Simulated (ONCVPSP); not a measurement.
Varying the ONCV potential for Pa (Z = 91)

Base potential:

```json
{
  "Element": "Pa",
  "Generator": "ONCVPSP 4.0.1",
  "Type": "optimised norm-conserving Vanderbilt (ONCV)",
  "Functional": "PBE",
  "Relativity": "scalar-relativistic",
  "Frozen core": "[Xe] 4f14 5d10",
  "Valence charge": "13",
  "Reference configuration": "5f2 6s2 6p6 6d1 7s2",
  "Partial waves": "6s+7s: rc 2.20 bohr, ncon 4, nbas 8, qcut 5.7 1/bohr, 2 projectors; 6p: rc 2.60 bohr, ncon 4, nbas 7, qcut 5.6 1/bohr, 3 projectors, debl 0.5 Ha; 6d: rc 4.00 bohr, ncon 5, nbas 9, qcut 4.1 1/bohr, 2 projectors, debl 2.7 Ha; 5f: rc 2.10 bohr, ncon 3, nbas 8, qcut 9.1 1/bohr, local",
  "Local potential": "the f channel",
  "Core correction": "polynomial model core, fcfact 0.25"
}
```

In the p channel the program set the typed energies aside and used -0.823, 0.250, 0.750 Ha.

All-electron outer shells of the reference configuration (PBE, scalar-relativistic, ld1.x):

| shell | level (eV) | outermost node (bohr) | outermost maximum (bohr) |
| --- | --- | --- | --- |
| 5d | -93.11 | 0.43 | 0.82 |
| 6s | -45.67 | 0.80 | 1.39 |
| 6p | -22.40 | 0.91 | 1.65 |
| 7s | -4.16 | 1.79 | 3.54 |
| 6d | -2.37 | 1.10 | 2.46 |
| 5f | -2.35 | 0.45 | 1.11 |

Cutoffs, loose and tight: the cutoffs (Ha) at which the residual kinetic energy of the hardest occupied pseudo-wave falls to 1 and 0.1 mHa per electron. They do not see the model core or the augmentation charge, which bear on the density cutoff. Test errors are all-electron minus pseudo excitation energies from the reference, over the configurations 5f2 6s2 6p6 6d1 7s1; 5f2 6s2 6p6 6d1 7s0; 5f2 6s2 6p6 6d0 7s0; 5f2 6s2 6p6 6d1 7s0 7p2. A dash means not determined; rows that change the core or the reference have their own tests. The largest error is taken over the tests solved by every variant that gives reliable tests at all: 5f2 6s2 6p6 6d1 7s0; 5f2 6s2 6p6 6d1 7s0 7p2; 5f2 6s2 6p6 6d1 7s1.

A true bound ghost makes a file unfit for plane-wave use even where its test errors are small: the radial tests pick states by their node count and pass the ghost by.

| change | outcome | cutoff, loose | cutoff, tight | bound ghosts | GHOST(+) flags above zero | largest test error (meV) |
| --- | --- | --- | --- | --- | --- | --- |
| base | generated, projector energies reset by the program | 29 Ha | 33 Ha | s | p, d | -11 |
| s: nbas 9 | generated, projector energies reset by the program | 29 Ha | 33 Ha | s | p, d | -11 |
| core correction polynomial model core, fcfact 0.1 | generated, projector energies reset by the program | 29 Ha | 33 Ha | s | p, d | -11 |
| reference 5f2 6s2 6p6 6d1 7s1.75 7p0.25; wave 6p: rc 2.60 bohr, ncon 4, nbas 7, qcut 5.6 1/bohr, 3 projectors, debl 0.5 Ha becomes 6p+7p: rc 2.60 bohr, ncon 4, nbas 7, qcut 5.6 1/bohr, 3 projectors, debl 0.5 Ha | generated | 29 Ha | 33 Ha | s | p, d | -54 |
| f: nproj 1; local potential polynomial inside 1.55 bohr (lpopt 5, dvloc0 0 Ha) | generated, projector energies reset by the program | 29 Ha | 33 Ha | s | p | -11 |
| p: rc 2.54 | generated, projector energies reset by the program | 29 Ha | 33 Ha | s | p, d | -11 |
| d: qcut 3 | generated, projector energies reset by the program | 29 Ha | 33 Ha | s, d | p | -15 |

(1) What comes out with this change to the base: s: qcut 5.6; p: qcut 5.5; d: qcut 4; f: qcut 8.9?

(2) What comes out with this change to the base: p: rc 2?

Results:

(1) outcome: generated, projector energies reset by the program; cutoff, loose: 28 Ha; cutoff, tight: 32 Ha; bound ghosts: s; GHOST(+) flags above zero: p, d; largest test error (meV): -11.

(2) outcome: failed: test_data: rc < rc(lloc) for l = 1. Not allowed.. Cause: the input breaks a rule of the program: no channel may have a smaller radius than the local channel.

Run times: 8 of the runs behind this (ONCVPSP) took 5.5 to 6.1 s of wall time each (median 5.7 s), on one thread (processor not recorded).
